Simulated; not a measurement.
Results of a calculation; reference values are marked as such.
Spin polarisation of the 7p3 shell in neutral moscovium. Start: [Rn] 5f14 6d10 7s2 7p(up 1.5, down 1.5); electrons of 7p are moved from spin down to spin up, other shells keep equal spins. Code: a radial shooting solver on a logarithmic mesh with Libxc functionals. Model: non-relativistic Kohn-Sham, PBE, spin-polarised, spherical densities, point nucleus.

moment (Bohr magnetons),E - E(0) (eV),e(7p up) (eV),e(7p down) (eV),7s down minus up (eV),6d down minus up (eV),6p down minus up (eV)
0,0.000,-4.536,-4.536,0.000,0.000,0.000
0.75,-0.074,-4.719,-4.323,0.375,0.058,0.025
1.5,-0.297,-4.872,-4.078,0.753,0.116,0.049
2.25,-0.669,-4.995,-3.802,1.133,0.176,0.075
3,-1.192,-5.090,-3.493,1.510,0.238,0.100

At moment 3 the spin-polarisation energy is -1.192 eV and the 7p exchange splitting 1.597 eV, that is 0.532 eV per Bohr magneton; E = -I m^2/4 would give I = 0.530 eV.

Timing: 5 timed runs behind this needed 0.28 to 0.3 s of wall time each (median 0.29 s), on one thread (processor not recorded).
